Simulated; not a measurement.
Reactions of CH2OSSe (`OC(=S)[SeH]`).

Gas-phase electronic energies from the program, PBE0-D4/def2-TZVP geometries. CBS: MP2 limit from def2 TZ/QZ plus the TZ coupled-cluster correction, frozen cores. Functionals use def2-TZVPP. For Se, Ti outer-core shells are correlated without core-valence functions, which leaves a few kJ/mol of doubt a bond. Scalar relativity is left out up to krypton. Each species was taken in one conformer, which may not be the lowest.

```csv
reaction,CCSD(T)/CBS(def2) (kJ/mol)
`OC(=S)[SeH]` + `C=CC(=C)C` → `C=C(C)[SeH]` + `C=CC(O)=S`,3
`OC(=S)[SeH]` + `C[O][Ti]([F])([SH])[Cl]` → `C[O][Ti]([F])([Cl])[SeH]` + `OC(=S)S`,-12
`OC(=S)[SeH]` + `O[SiH]([SiH3])N[SiH3]` → `O[SiH]([SiH3])[SeH]` + `OC(=S)N[SiH3]`,-57
`OC(=S)[SeH]` + `[CH3][Al]([CH3])[OH]` → `[CH3][Al]([CH3])[SeH]` + `OC(O)=S`,4
`OC(=S)[SeH]` + `CCC(=O)S` → `O=C(S)C[SeH]` + `CC(O)=S`,?
```

**Question.** Fill in the missing values. (Best estimate.)

**Answer.** The program gave: `OC(=S)[SeH]` + `CCC(=O)S` → `O=C(S)C[SeH]` + `CC(O)=S`: +2.8 kJ/mol.

Largest T1 diagnostic: 0.024, for `C[O][Ti]([F])([SH])[Cl]`.

Wall times of runs on species here: PBE0-D4/def2-TZVP vibrational analysis (8 runs), 34 s to 4.7 min each. They ran on 2 to 4 threads of various Arm Neoverse and Intel Xeon processors (where recorded). Some shared hosts; development build.
